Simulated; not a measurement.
Two isomers of C2H6BFSi: A = `CC1[SiH2]B1F`, B = `B[C@@H]1C[Si@@H]1F`.

Computed with an electronic-structure code on PBE0-D4/def2-TZVP structures; ΔE is electronic, products minus reactants. CCSD(T)/CBS is the MP2 limit (def2-TZVPP, def2-QZVPP) plus CCSD(T) − MP2 in def2-TZVPP, frozen cores. Functionals use def2-TZVPP. B3LYP here is the variant with VWN-RPA as its local correlation; programs differ in this.

A:

Z-matrix (Å, degrees):
```
C
C 1 1.510
H 1 1.094 2 111.1
H 1 1.092 2 111.0 3 -119.3
H 1 1.093 2 111.7 3 120.4
Si 2 1.985 1 136.0 3 177.8
B 2 1.512 1 128.5 3 84.0
H 2 1.100 1 113.8 3 -63.8
H 6 1.487 2 121.9 1 -17.1
H 6 1.482 2 109.3 1 114.7
F 7 1.316 2 135.2 1 -17.5
```

B:

Z-matrix (Å, degrees):
```
C
C 1 1.563
Si 1 1.884 2 62.3
B 1 1.499 2 124.0 3 -87.8
H 1 1.089 2 115.5 3 101.5
H 2 1.085 1 115.4 3 -114.1
H 2 1.086 1 114.0 3 112.5
F 3 1.589 1 122.9 2 -105.5
H 3 1.470 1 118.9 2 111.6
H 4 1.197 1 119.8 2 -179.9
H 4 1.200 1 120.6 2 4.1
```

Q: Which isomer does CCSD(T)/CBS put lower? Give the gap. (An estimate is asked.)

A: the program gave: B, by 73.3 kJ/mol.

Q: Give E(B) − E(A) in kJ/mol with B2PLYP, CCSD/def2-TZVPP, HF/def2-TZVPP, CCSD(T)/def2-TZVPP, B3LYP, MP2/def2-TZVPP, PBE0-D4. (Estimate.)

A: Computed: B2PLYP -69.1, CCSD/def2-TZVPP -71.7, HF/def2-TZVPP -81.2, CCSD(T)/def2-TZVPP -68.8, B3LYP -62.1, MP2/def2-TZVPP -79.3, PBE0-D4 -58.7. None reverses the order clearly.

Largest T1 diagnostic: 0.013.

From PBE to PBE0 (25 % exact exchange), in def2-TZVPP and without D4, E(B) − E(A) moves by −9.5 kJ/mol.

Wall-clock times of runs on species here (11 atoms): PBE0-D4/def2-TZVPP single point (2 runs), 2 to 4.6 s each; MP2/def2-QZVPP single point (2 runs), 16 to 33 s each; PBE0-D4/def2-TZVP relaxation (2 runs), 25 to 58 s each; CCSD(T)/def2-TZVPP single point (2 runs), 81 s to 3.3 min each. They ran on 4 threads of AMD EPYC 7R43 or Arm Neoverse N1. The hosts were shared with other jobs. The program was a development build.
